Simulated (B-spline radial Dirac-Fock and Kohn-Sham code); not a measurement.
# Form factor and incoherent scattering function of Re³⁺

System: rhenium as Re³⁺, [Xe] 4f14 5d4.

Input file task.json (cfg lists n, l and occupation; rrms is the nuclear radius in fm):

```json
{"items": [{
  "Z": 75,
  "q": 3,
  "cfg": [[1, 0, 2], [2, 0, 2], [2, 1, 6], [3, 0, 2], [3, 1, 6], [3, 2, 10], [4, 0, 2], [4, 1, 6], [4, 2, 10], [4, 3, 14], [5, 0, 2], [5, 1, 6], [5, 2, 4]],
  "A": 187,
  "rrms": 5.3698,
  "do": ["scatter"],
  "s": [0.0, 0.04, 0.05, 0.06, 0.08, 0.09, 0.12, 0.14, 0.17, 0.21, 0.26, 0.31, 0.38, 0.47, 0.58, 0.7, 0.86, 1.05, 1.29, 1.57, 1.92, 2.35, 2.88],
  "pz": [0, 0.1, 0.14, 0.21, 0.3, 0.44, 0.64, 0.92, 1.3, 1.9, 2.8, 4.0, 5.8, 8.5, 12.0, 18.0, 26.0, 37.0, 54.0, 78.0, 110.0],
  "hv_scatter": [1000, 10000, 17479.3, 20000, 30000, 50000, 200000, 1000000]
}]}
```

Command: `python xray_run.py task.json out`

The computed values come from a B-spline atomic structure program: configuration-average Dirac-Fock orbitals. f₀ is the Fourier transform of the spherical electron density, S the Waller-Hartree incoherent function, and s = sin θ/λ.

```tsv
s (Å⁻¹)	f₀	S
0	72.000	0.000
0.04	71.575	0.450
0.05	71.340	0.694
0.06	71.055	0.984
0.08	70.349	1.683
0.09	69.932	2.082
0.12	68.458	3.420
0.14	67.318	4.384
0.17	65.435	5.870
0.21	62.715	7.842
0.26	59.191	10.223
0.31	55.719	12.507
0.38	51.158	15.567
0.47	45.955	19.235
0.58	40.542	23.192
0.7	35.569	26.835
0.86	30.071	30.942
1.05	24.938	35.174
1.29	20.365	39.839
1.57	17.064	44.553
1.92	14.531	49.359
2.35	12.115	53.650
2.88	9.442	57.263
```

f₀ starts at the number of electrons, 72, and has fallen to half at s ≈ 0.69 Å⁻¹. The sum of ⟨r²⟩ over the electrons is 36.42 bohr².
